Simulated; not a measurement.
Exchange energies: the exact (Fock) value of the Kohn-Sham orbitals and density-functional approximations, as 100 (|E| - |E exact|)/|E exact|, negative where the magnitude is too small. Species: Rb14+ [Ar] 3d5; Rb [Kr] 5s1; Fr+ [Rn]. Calculated with a radial shooting solver on a logarithmic mesh with Libxc functionals: non-relativistic Kohn-Sham, r2SCAN, spin-polarised, spherical densities, point nucleus; meta-GGA in the generalised Kohn-Sham scheme. Every spin shell is full or empty, so the densities are truly spherical. Functionals are evaluated on that one density, not self-consistently.

| functional | Rb14+ | Rb | Fr+ |
|---|---|---|---|
| exact (hartree) | -85.7297 | -97.8450 | -394.297 |
| LDA | -6.22 | -5.49 | -3.72 |
| B88 | -0.09 | +0.04 | +0.01 |
| PW91 | -0.20 | 0.00 | -0.01 |
| PW86 | -0.09 | 0.00 | -0.47 |
| OPTX | +0.69 | +0.88 | +1.93 |
| B86b | -0.11 | +0.04 | -0.06 |
| G96 | +0.18 | +0.31 | +0.42 |
| EV93 | +0.16 | -0.06 | -0.59 |

Time and hardware: 3 timed runs behind this took 0.11 to 0.25 s of wall time each, on one thread (processor not recorded).
